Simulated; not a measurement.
C2H10N2Si can be A, `CN[SiH2]CN`, or B, `CC(N)[SiH2]N`.

Gas-phase electronic energies from the program, PBE0-D4/def2-TZVP geometries. CCSD(T)/CBS is the MP2 limit (def2-TZVPP, def2-QZVPP) plus CCSD(T) − MP2 in def2-TZVPP, frozen cores. Functionals use def2-TZVPP. One conformer a species, not always the lowest.

Task: Which isomer does CCSD(T)/CBS put lower? Give the gap. (Best estimate.)

Result: the program gave: B, by 11.4 kcal/mol.

Task: Give E(B) − E(A) in kcal/mol with PBE-D4, MP2/def2-TZVPP, ωB97M-V, CCSD(T)/def2-TZVPP, PBE0-D4, r2SCAN-D4, B2PLYP. (An estimate is asked.)

Result: Computed: PBE-D4 -10.4, MP2/def2-TZVPP -12.0, ωB97M-V -10.9, CCSD(T)/def2-TZVPP -11.2, PBE0-D4 -10.5, r2SCAN-D4 -11.1, B2PLYP -10.5. None reverses the order clearly.

Largest T1 diagnostic: 0.010.

In def2-TZVPP, CCSD(T) changes the Hartree–Fock value by −1.9 kcal/mol (the triples alone add −0.3 kcal/mol) and MP2 changes it by −2.7 kcal/mol.

Wall times of runs on species here (15 atoms): PBE-D4/def2-TZVPP single point (2 runs), 2.8 to 4 s each; CCSD(T)/def2-TZVPP single point (2 runs), 12 to 20 min each. They ran on 4 threads of Arm Neoverse V1 or Arm Neoverse V2. The hosts were shared, so the times are rough. The program was a development build.
